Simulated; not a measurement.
Born–Oppenheimer molecular dynamics of F$_{3}$GeHO (6 atoms, charge 0, multiplicity 1). It goes on from the last frame of an earlier run, with new velocities.

All numbers below come from RKS PBE-D4/def2-SVP.

- ensemble: NVT, Nosé–Hoover chain
- time step: 0.5 fs
- steps asked: 100
- set temperature: 700 K
- thermostat: time constant 100 fs, chain length 3 (defaults)
- seed: 786526

Frames 0.5 fs apart, positions in Å.

Velocities at 30 fs (Å/ps):

```
Ge -0.21 1.78 -0.45
O 8.07 6.98 -5.38
H -11.39 -16.66 2.04
F 9.52 -0.66 5.59
F -6.85 -10.56 5.25
F -8.06 -0.57 -4.70
```

```xyz
6
Properties=species:S:1:pos:R:3 time_fs=30 energy_less_start_eV=-0.180 T=1049
Ge 0.024 -0.028 0.062
O -0.357 0.101 1.781
H -0.366 -0.844 2.236
F 1.509 0.096 -0.850
F -0.635 1.459 -0.488
F -0.779 -1.538 -0.541
6
Properties=species:S:1:pos:R:3 time_fs=30.5 energy_less_start_eV=-0.152 T=996
Ge 0.024 -0.027 0.061
O -0.353 0.105 1.778
H -0.372 -0.850 2.236
F 1.514 0.096 -0.847
F -0.638 1.453 -0.486
F -0.783 -1.538 -0.543
6
Properties=species:S:1:pos:R:3 time_fs=31 energy_less_start_eV=-0.144 T=979
Ge 0.023 -0.026 0.061
O -0.349 0.108 1.776
H -0.377 -0.849 2.232
F 1.519 0.095 -0.844
F -0.642 1.448 -0.483
F -0.786 -1.538 -0.546
6
Properties=species:S:1:pos:R:3 time_fs=31.5 energy_less_start_eV=-0.156 T=1001
Ge 0.023 -0.025 0.061
O -0.345 0.110 1.774
H -0.382 -0.842 2.225
F 1.523 0.095 -0.841
F -0.646 1.443 -0.480
F -0.790 -1.538 -0.548
6
Properties=species:S:1:pos:R:3 time_fs=32 energy_less_start_eV=-0.184 T=1055
Ge 0.023 -0.024 0.060
O -0.341 0.112 1.772
H -0.387 -0.829 2.216
F 1.528 0.094 -0.838
F -0.649 1.438 -0.478
F -0.794 -1.538 -0.550
6
Properties=species:S:1:pos:R:3 time_fs=32.5 energy_less_start_eV=-0.220 T=1120
Ge 0.023 -0.024 0.060
O -0.337 0.114 1.770
H -0.392 -0.811 2.204
F 1.533 0.093 -0.835
F -0.653 1.433 -0.476
F -0.797 -1.537 -0.552
6
Properties=species:S:1:pos:R:3 time_fs=33 energy_less_start_eV=-0.247 T=1171
Ge 0.022 -0.023 0.060
O -0.332 0.115 1.768
H -0.396 -0.789 2.190
F 1.537 0.093 -0.831
F -0.657 1.428 -0.473
F -0.801 -1.536 -0.554
6
Properties=species:S:1:pos:R:3 time_fs=33.5 energy_less_start_eV=-0.251 T=1177
Ge 0.022 -0.022 0.059
O -0.328 0.116 1.767
H -0.400 -0.765 2.175
F 1.542 0.092 -0.828
F -0.661 1.423 -0.471
F -0.804 -1.535 -0.555
6
Properties=species:S:1:pos:R:3 time_fs=34 energy_less_start_eV=-0.225 T=1126
Ge 0.022 -0.022 0.059
O -0.323 0.117 1.765
H -0.403 -0.742 2.161
F 1.546 0.091 -0.824
F -0.665 1.419 -0.469
F -0.807 -1.534 -0.557
6
Properties=species:S:1:pos:R:3 time_fs=34.5 energy_less_start_eV=-0.174 T=1031
Ge 0.022 -0.021 0.058
O -0.319 0.118 1.764
H -0.407 -0.721 2.149
F 1.551 0.090 -0.821
F -0.669 1.415 -0.467
F -0.810 -1.532 -0.559
6
Properties=species:S:1:pos:R:3 time_fs=35 energy_less_start_eV=-0.125 T=939
Ge 0.021 -0.021 0.057
O -0.314 0.120 1.762
H -0.412 -0.707 2.140
F 1.555 0.090 -0.817
F -0.673 1.410 -0.465
F -0.813 -1.530 -0.560
6
Properties=species:S:1:pos:R:3 time_fs=35.5 energy_less_start_eV=-0.108 T=907
Ge 0.021 -0.021 0.057
O -0.309 0.122 1.760
H -0.418 -0.701 2.135
F 1.560 0.089 -0.813
F -0.678 1.406 -0.463
F -0.815 -1.528 -0.562
```

Of the whole run (50 fs, mean temperature of the second half 1172 K): The conserved energy stayed within 0.52 meV per atom of its start (net change 0.2 meV per atom), so the integration is sound. The mean temperature of the second half is 67 % above the set value. A run of 0.05 ps of so small a system gives no equilibrium averages.

Run time: 4 min on 1 thread of Arm Neoverse V1, with other jobs on the host, peak memory 0.12 GiB.
